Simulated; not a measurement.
CH$_{3}$ClSSi, SMILES `Cl[SiH]1CS1`. Charge 0, multiplicity 1.

```
atom    x (Å)    y (Å)    z (Å)
 Cl1   1.4943   1.2443   1.6059
 Si2  -0.0990   0.7076   0.4567
  C3  -0.0484  -0.8698  -0.4642
  S4   0.0718   0.6221  -1.6020
  H5  -1.3322   1.2136   1.0815
  H6   0.8619  -1.4617  -0.4540
  H7  -0.9485  -1.4560  -0.6238
```

Task: List the harmonic frequencies (cm⁻¹, unscaled) at PBE0-D4/def2-TZVP. (An estimate is asked.)

Result: Computed: 176, 203, 483, 567, 584, 618, 753, 808, 853, 957, 1017, 1419, 2289, 3126, 3211.

Task: Is this a minimum?

Result: Yes, all 15 modes are real.

Task: Give the ideal-gas thermochemistry at 298.15 K and 1 bar (rigid rotor, harmonic oscillator; point group C1, symmetry number 1).

Result: Zero-point energy 102.1 kJ/mol; H(298) − E = 117.8 kJ/mol; entropy 310.3 J/(mol·K), of which translation 167.6, rotation 111.7, vibration 31.0; G(298) − E = 25.3 kJ/mol.

Task: Rotational constants (cm⁻¹)?

Result: 0.2898, 0.06631, 0.06199.

Wall-clock times of runs on this molecule (7 atoms): PBE0-D4/def2-TZVP relaxation, 22 s; PBE0-D4/def2-TZVP vibrational analysis, 1.8 min. They ran on 2 threads of Arm Neoverse V2. The hosts were shared with other jobs. The program was a development build.
